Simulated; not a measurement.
Reaction: Br2 (molecular bromine, SMILES BrBr) → Br2+ (parent SMILES BrBr, doublet) + e-
Each species at its own B3LYP-D3(BJ)/def2-TZVP minimum.

Wanted: adiabatic ionisation energy (electronic), in eV. Open shells are spin-unrestricted; no spin-orbit coupling. Cores are frozen in correlated methods (noble-gas shells, and filled d and f shells in the p block). No relativity. CBS(X,Y): correlation extrapolated as X^-3, Hartree-Fock from the larger set (Q,5: extrapolated as (X+1)exp(-9√X)). A bracket is a step between two methods taken in the basis named. Double hybrids freeze cores in their MP2 part. Spin-orbit terms, left out, reach several kcal/mol for Br and I, and more for heavier atoms. The determinant under CCSD(T) for Br2+ (parent SMILES BrBr, doublet) is a saddle point of the SCF energy; a slightly lower one exists. The spin of Br2+ (parent SMILES BrBr, doublet) was assumed.

CCSD(T)/CBS(cc-pVQZ,cc-pV5Z) + [CCSDT(Q) - CCSD(T)]/cc-pVQZ + [CCSDTQ - CCSDT(Q)]/cc-pVDZ gives 10.70 eV.

Problem. What does PBE/def2-TZVPD give here, and how do the other levels compare?

Solution. PBE gives 10.28 eV, 0.42 eV below it. Differences of the others: r2SCAN/def2-TZVPD -0.25; B3LYP/def2-TZVPD -0.18; PBE0/def2-TZVPD -0.21; wB97M-V/def2-TZVPD -0.11; B2PLYP/def2-TZVPD -0.22; CCSD(T)/CBS(cc-pVQZ,cc-pV5Z) 0.01 eV.
